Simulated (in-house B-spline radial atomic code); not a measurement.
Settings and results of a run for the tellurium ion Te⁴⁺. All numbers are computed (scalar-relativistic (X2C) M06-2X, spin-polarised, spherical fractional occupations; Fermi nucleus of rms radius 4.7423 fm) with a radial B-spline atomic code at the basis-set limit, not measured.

Command:
```bash
python run_scf.py task.json out
```
Settings (nuclear radius in fm, mass in u):
```
Z                52
configuration    [Kr] 4d10 5s2
hamiltonian      x2c
method           m062x
spin_polarised   True
nucleus          fermi
rms_radius       4.7423
atomic_mass      129.90622
speed_of_light   137.035999084
```

Output (hartree, bohr):
```
 radial grid: 70 intervals, B-splines of order 8, outer radius 30.8511 bohr

 iter        energy (Eh)    residual
    1       -6791.025070    1.93e-01
    2       -6791.044520    5.85e-03
    3       -6791.044772    1.83e-03
    4       -6791.044792    7.80e-04
    5       -6791.044799    1.14e-04
    6       -6791.044799    3.66e-05
    7       -6791.044799    2.67e-05
    8       -6791.044799    4.73e-06
    9       -6791.044799    7.31e-06
   10       -6791.044799    6.32e-06
   11       -6791.044799    7.73e-07
   12       -6791.044799    6.68e-07
   13       -6791.044799    3.77e-07

 total energy                     -6791.04480
 kinetic                            7182.9330
 electron-nucleus                 -16423.2408
 Hartree                            2626.3065
 exact exchange                      -93.7581
 exchange-correlation                -83.2855

 orbital      occ     eigenvalue          <r>       <r^2>       <1/r>       r_max
 1s up      1.000     -1169.0958    0.0272217  0.00101397     58.2756     0.01721
 1s down    1.000     -1169.0958    0.0272217  0.00101397     58.2756     0.01721
 2s up      1.000      -182.1988     0.119429   0.0168809      13.239      0.1013
 2s down    1.000      -182.1988     0.119429   0.0168809      13.239      0.1013
 2p up      3.000      -163.9608     0.104488   0.0133465     12.2496     0.08082
 2p down    3.000      -163.9608     0.104488   0.0133465     12.2496     0.08082
 3s up      1.000       -38.1643     0.321983    0.118625     4.66268      0.2928
 3s down    1.000       -38.1643     0.321983    0.118625     4.66268      0.2928
 3p up      3.000       -32.1844     0.319574    0.118573     4.35693      0.2859
 3p down    3.000       -32.1844     0.319574    0.118573     4.35693      0.2859
 3d up      5.000       -23.0108     0.295931    0.103681     4.09884       0.237
 3d down    5.000       -23.0108     0.295931    0.103681     4.09884       0.237
 4s up      1.000        -8.1022     0.765319    0.661886     1.84374       0.701
 4s down    1.000        -8.1022     0.765319    0.661886     1.84374       0.701
 4p up      3.000        -6.1954     0.820469    0.767038     1.66787      0.7367
 4p down    3.000        -6.1954     0.820469    0.767038     1.66787      0.7367
 4d up      5.000        -3.3414     0.955787     1.06513     1.38155      0.8058
 4d down    5.000        -3.3414     0.955787     1.06513     1.38155      0.8058
 5s up      1.000        -2.0242      1.89744     4.02206      0.6893       1.726
 5s down    1.000        -2.0242      1.89744     4.02206      0.6893       1.726
```


States collapsed into the nucleus by a negative tau potential were left out of the aufbau.

One-electron X2C: radii and densities carry no picture-change correction, so inner-shell <1/r> comes out high (for 1s by about 2 % at Z = 33, 5 % at 54, 10 % at 75, 30 % at 118) and <r> low.

The calculation behind this took 0.32 s of wall time on one thread (processor not recorded).
